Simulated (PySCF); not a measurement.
Gas-phase reaction: Br2 + F + C2F5 ⇌ 2 CF3Br

Method: PySCF energies plus ideal-gas RRHO corrections (1 bar). † marks an energy on the PBE0/def2-TZVP geometry and frequencies; other levels use their own. Open shells (unrestricted): F (multiplicity 2), C2F5 (multiplicity 2); the rest are closed-shell singlets. Spin-orbit splitting is ignored; it lowers the true energy and changes the entropy of F. Br: all electrons, no relativistic terms. C2F5: computed as isolated molecules; such fragments, hydroxides, amides, oligomers or adducts are transient or little studied in the gas.

ωB97X-V/def2-TZVP† gives ΔH°(298 K) = -518 kJ.

### Question
What do PBE/def2-SVP, PBE0/def2-SVP†, M06-2X/def2-TZVP† give?

### Answer
PBE/def2-SVP: -551 kJ; PBE0/def2-SVP†: -518 kJ; M06-2X/def2-TZVP†: -514 kJ. For scale, ΔH°(298 K) is -518 kJ at this level, -524 kJ at ωB97M-V/def2-TZVP†, and runs from -642 to -316 kJ over the 18 levels computed.
